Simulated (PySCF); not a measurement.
A mixed set of molecules.

All values: PBE0/pcSseg-1 (PySCF) at GFN2-xTB geometries, gas phase, one conformer each.

**Question.** Rank by the highest Hirshfeld charge on any atom, lowest value first.
A. `CC(=O)NC[SiH2]C=O`
B. `C(/C=N\[H])(=C)O[SiH2]OC`
C. `COC1=CS[SiH2][SiH2]1`
D. `CN[SiH2]N`
E. `O1[SiH2]C[SiH2]CC1=S`

**Answer.** C (+0.248 e), A (+0.292 e), D (+0.386 e), E (+0.423 e), B (+0.451 e).

**Question.** Rank by dipole moment, lowest first.
A. `[CH3:1][O:2][C:3]1=[CH:4][S:5][SiH2:6][SiH2:7]1` with C1–O2–C3–C4 0°
B. `[CH3:1][C:2](=[O:3])[NH:4][CH2:5][SiH2:6][CH:7]=[O:8]` with C1–C2–N4–C5 -179°, C2–N4–C5–Si6 0°, N4–C5–Si6–C7 180°, C5–Si6–C7–O8 1°
C. `[CH3:1][NH:2][SiH2:3][NH2:4]` with C1–N2–Si3–N4 -179°, N2–Si3–N4–H -179° and 48°
D. `[S:1]=[C:2]1[CH2:3][SiH2:4][CH2:5][SiH2:6][O:7]1` with S1–C2–C3–Si4 111°, C2–C3–Si4–C5 53°, C3–Si4–C5–Si6 -6°, Si4–C5–Si6–O7 -30°
E. `[H]/[N:4]=[CH:3]\[C:2](=[CH2:1])[O:5][SiH2:6][O:7][CH3:8]` with C1–C2–C3–N4 -1°, C1–C2–O5–Si6 -1°, C2–O5–Si6–O7 178°, O5–Si6–O7–C8 -179°

**Answer.** C (0.58 D), A (1.36 D), E (3.94 D), D (4.97 D), B (5.39 D).

**Question.** Rank by the lowest IAO charge on any atom, highest value first.
A. `COC1=CS[SiH2][SiH2]1`
B. `CC(=O)NC[SiH2]C=O`
C. `CN[SiH2]N`
D. `[H]/N=C\C(=C)O[SiH2]OC`

**Answer.** A (-0.335 e), B (-0.486 e), D (-0.632 e), C (-0.846 e).

All values together:

| SMILES | formula | μ (D) | HOMO (eV) | LUMO (eV) | lowest IAO charge (e) | highest IAO charge (e) | lowest Hirshfeld charge (e) | highest Hirshfeld charge (e) |
| --- | --- | --- | --- | --- | --- | --- | --- | --- |
| COC1=CS[SiH2][SiH2]1 | C3H8OSSi2 | 1.36 | -5.85 | -0.53 | -0.335 (C) | +0.475 (Si) | -0.115 (O) | +0.248 (Si) |
| CN[SiH2]N | CH8N2Si | 0.58 | -6.60 | 0.98 | -0.846 (N) | +1.022 (Si) | -0.323 (N) | +0.386 (Si) |
| S=C1C[SiH2]C[SiH2]O1 | C3H8OSSi2 | 4.97 | -6.18 | -1.34 | -0.858 (C) | +0.997 (Si) | -0.251 (C) | +0.423 (Si) |
| CC(=O)NC[SiH2]C=O | C4H9NO2Si | 5.39 | -5.89 | -0.47 | -0.486 (O) | +0.753 (Si) | -0.234 (O) | +0.292 (Si) |
| [H]/N=C\C(=C)O[SiH2]OC | C4H9NO2Si | 3.94 | -7.20 | -1.34 | -0.632 (O) | +1.228 (Si) | -0.225 (O) | +0.451 (Si) |

Conformers: `[CH3:1][O:2][C:3]1=[CH:4][S:5][SiH2:6][SiH2:7]1` with C1–O2–C3–C4 0°; `[CH3:1][NH:2][SiH2:3][NH2:4]` with C1–N2–Si3–N4 -179°, N2–Si3–N4–H -179° and 48°; `[S:1]=[C:2]1[CH2:3][SiH2:4][CH2:5][SiH2:6][O:7]1` with S1–C2–C3–Si4 111°, C2–C3–Si4–C5 53°, C3–Si4–C5–Si6 -6°, Si4–C5–Si6–O7 -30°; `[CH3:1][C:2](=[O:3])[NH:4][CH2:5][SiH2:6][CH:7]=[O:8]` with C1–C2–N4–C5 -179°, C2–N4–C5–Si6 0°, N4–C5–Si6–C7 180°, C5–Si6–C7–O8 1°; `[H]/[N:4]=[CH:3]\[C:2](=[CH2:1])[O:5][SiH2:6][O:7][CH3:8]` with C1–C2–C3–N4 -1°, C1–C2–O5–Si6 -1°, C2–O5–Si6–O7 178°, O5–Si6–O7–C8 -179°.

Timing: 5 timed runs behind this (PBE0/pcSseg-1 NMR shielding; inputs of 12 to 17 atoms) took 16 to 59 s of wall time each (median 53 s), on one thread of Arm Neoverse N1. The hosts were shared, so the times are rough.
